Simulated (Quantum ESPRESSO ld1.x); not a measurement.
All-electron atom: Pu3+ in [Rn] 5f5. Method: scalar-relativistic Kohn-Sham, BLYP, spin-unpolarised, spherical densities, point nucleus; computed with ld1.x of Quantum ESPRESSO 7.5.

Normalised radial functions P(r) = r R(r), r in bohr:

r,6p,5f
0.001287,0.0036,0.0000
0.001999,0.0072,0.0000
0.003103,0.0142,0.0000
0.004818,0.0277,0.0000
0.007482,0.0519,0.0000
0.01162,0.0908,0.0002
0.01804,0.1402,0.0012
0.02801,0.1700,0.0052
0.04349,0.1119,0.0208
0.06698,-0.0747,0.0704
0.104,-0.2333,0.1951
0.1615,-0.0157,0.3887
0.2508,0.3251,0.4579
0.3893,-0.0514,0.1005
0.6045,-0.4799,-0.5708
0.9387,0.2298,-0.9359
1.457,0.9025,-0.7504
2.263,0.5937,-0.3689
3.514,0.1343,-0.1053
5.456,0.0076,-0.0123

6p: eigenvalue -47.520 eV, 4 radial nodes at r = 0.0578, 0.164, 0.377, 0.849 bohr, <r> = 1.72 bohr, 90 % of the charge inside 2.46 bohr. 5f: eigenvalue -28.137 eV, 1 radial node at r = 0.418 bohr, <r> = 1.30 bohr, 90 % of the charge inside 2.07 bohr.

The run behind this took 0.84 s of wall time on one thread of Intel Xeon at 2.6 GHz. The host was shared, so the time is rough.
